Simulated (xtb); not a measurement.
The aim was a calculation of nitrogen atom (N), quartet with xtb 6.7.1 with GFN2-xTB with ALPB(water).

Input for xtb:
```
$ xtb mol.xyz --gfn 2 --uhf 3 --alpb water --json

# file mol.xyz
1

N      0.00000000     0.00000000     0.00000000

# file .CHRG
1
```

Output, abridged:

```
   ID    Z sym.   atoms
    1    7 N      1

           -------------------------------------------------
          |                Calculation Setup                |
           -------------------------------------------------

           -------------------------------------------------
          |                 G F N 2 - x T B                 |
           -------------------------------------------------

      * Solvation model:               ALPB
        Solvent                        water
        Parameter file                 internal GFN2-xTB/ALPB
        Dielectric constant                8.0200E+01
        Reference state                gsolv [1 M gas/solution]
        Free energy shift                  1.0808E-03 Eh       6.7819E-01 kcal/mol
        Temperature                        2.9815E+02 K
        Density                            1.0000E+00 kg/L
        Solvent mass                       1.8000E+01 g/mol
        Interaction kernel             P16
        Born radius scaling (c1)           1.4744E+00
        Born radii integrator          GBOBC
        Born offset                        0.0000E+00 a0       0.0000E+00 AA
        H-bond correction              true
        Ion screening                  false
        Surface tension                    1.0000E-05 Eh       1.5569E+01 dyn/cm
        Grid points                               230 per atom

          ...................................................
          :                      SETUP                      :
          :.................................................:
          :  # basis functions                   4          :
          :  # atomic orbitals                   4          :
          :  # shells                            2          :
          :  # electrons                         4          :
          :  max. iterations                   250          :
          :  Hamiltonian                  GFN2-xTB          :
          :  restarted?                      false          :
          :  GBSA solvation                   true          :
          :  PC potential                    false          :
          :  electronic temp.          300.0000000     K    :
          :  accuracy                    1.0000000          :
          :  -> integral cutoff          0.2500000E+02      :
          :  -> integral neglect         0.1000000E-07      :
          :  -> SCF convergence          0.1000000E-05 Eh   :
[...]
         :: total energy              -2.059466877180 Eh    ::
[...]
         :: total charge               1.000000000000 e     ::
         :::::::::::::::::::::::::::::::::::::::::::::::::::::

           -------------------------------------------------
          |                Property Printout                |
           -------------------------------------------------

    * Orbital Energies and Occupations

         #    Occupation            Energy/Eh            Energy/eV
      -------------------------------------------------------------
         1        2.0000           -0.8173844             -22.2422
         2        0.6667           -0.6353236             -17.2880
         3        0.6667           -0.6353236             -17.2880 (HOMO)
         4        0.6667           -0.6353236             -17.2880 (LUMO)
      -------------------------------------------------------------
                  HL-Gap            0.0000000 Eh            0.0000 eV
             Fermi-level           -0.6805095 Eh          -18.5176 eV

     #   Z          covCN         q      C6AA      α(0)
     1   7 N        0.000     1.000    11.323     5.036

 Mol. C6AA /au·bohr⁶  :         11.322967
 Mol. C8AA /au·bohr⁸  :        249.793757
 Mol. α(0) /au        :          5.035951

Wiberg/Mayer (AO) data.
largest (>0.10) Wiberg bond orders for each atom

 ---------------------------------------------------------------------------
     #   Z sym  total        # sym  WBO       # sym  WBO       # sym  WBO
 ---------------------------------------------------------------------------
     1   7 N    0.000
 ---------------------------------------------------------------------------

molecular dipole:
                 x           y           z       tot (Debye)
 q only:        0.000       0.000       0.000
   full:        0.000       0.000       0.000       0.000
molecular quadrupole (traceless):
                xx          xy          yy          xz          yz          zz
 q only:        0.000       0.000       0.000       0.000       0.000       0.000
  q+dip:        0.000       0.000       0.000       0.000       0.000       0.000
   full:        0.000       0.000       0.000       0.000       0.000       0.000

           -------------------------------------------------
          | TOTAL ENERGY               -2.059466877180 Eh   |
          | GRADIENT NORM               0.000000000000 Eh/α |
          | HOMO-LUMO GAP               0.000000000000 eV   |
           -------------------------------------------------

normal termination of xtb
```

Task: Why isn't this the intended calculation, and what should change?

Result: A .CHRG file left from another job sets the charge, as no --chrg was typed. The run ends without an error, but with the wrong result: -2.05947 Eh against -2.61349 Eh for the correct input (347.7 kcal/mol). Signs: total charge 1 in place of 0, so the run is of N⁺, with 4 electrons and 2p occupations of 0.6667 in place of 1. Mend: delete the file or type --chrg.
```diff
-$ xtb mol.xyz --gfn 2 --uhf 3 --alpb water --json
+$ xtb mol.xyz --gfn 2 --chrg 0 --uhf 3 --alpb water --json
-# file .CHRG
-1
-
```
